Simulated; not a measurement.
PBE against PBE0 for WF4(OH) (SMILES [OH][W]([F])([F])([F])[F]), multiplicity 2. Each level is taken at its own relaxed geometries (where no basis is named, def2-TZVP with def2 ECPs; DFT functionals carry a dispersion term only where D3 is named).

The structure compared is the lowest at PBE0 among those that both levels reach and that pass the checks made (modes over 15 cm⁻¹, clear bonding, no singlet with degenerate open orbitals and, where defined, T1 under 0.022 for singlets or 0.03 for open shells and <S²> within 0.1 of the pure value). Its geometry at PBE0:

```xyz
7

W     -0.1627    -0.3327    -0.1823
F      0.9086    -1.2059    -1.4591
F     -1.2605     0.5360     1.1058
F     -1.3059     0.1818    -1.5149
F     -0.0089    -1.7860     0.9184
O      1.0699     0.9896     0.2296
H      0.7595     1.6172     0.9025
```
Charge 0, spin multiplicity 2.

| quantity | PBE | PBE0 | PBE − PBE0 |
|---|---|---|---|
| shortest F–W bond (Å) | 1.851 | 1.830 | +0.021 |
| longest F–W bond (Å) | 1.923 | 1.902 | +0.021 |
| mean O–H bond (Å) | 0.986 | 0.971 | +0.015 |
| mean O–W bond (Å) | 1.872 | 1.854 | +0.018 |
| highest mode (cm⁻¹) | 3480 | 3713 | -233 |
| harmonic zero-point energy (kcal/mol) | 13.82 | 14.51 | -0.70 |

The ab initio and DFT runs are unrestricted. Only some starts were tried; other isomers or loose complexes may lie lower. Modes are matched by rank, not by symmetry. 

PBE0 is itself an approximate functional, so these are differences between two approximations. Differences are taken before rounding.
Like structures have the same bonds, angles within 12° and torsions within 30°; open shells and d-metal species must also agree within 0.045 Å and 12 % in the top mode, and such a diatomic may not be both longer by over 0.015 Å and stiffer by over 3 % at one level, to screen out the grossest mismatches of electronic state.
Spin–orbit coupling is left out, which matters for heavy atoms. The multiplicity was held at 2; other spin states were not compared, and one may lie lower.
Bonds are judged by distance (1.2 times the sum of covalent radii, 1.32 for bridging hydrogen, 1.5 where pieces are held stiffly; atoms across a flat four-ring of two O, N, S or halogen bridges, and doubly bridged s-block atoms, are not joined).
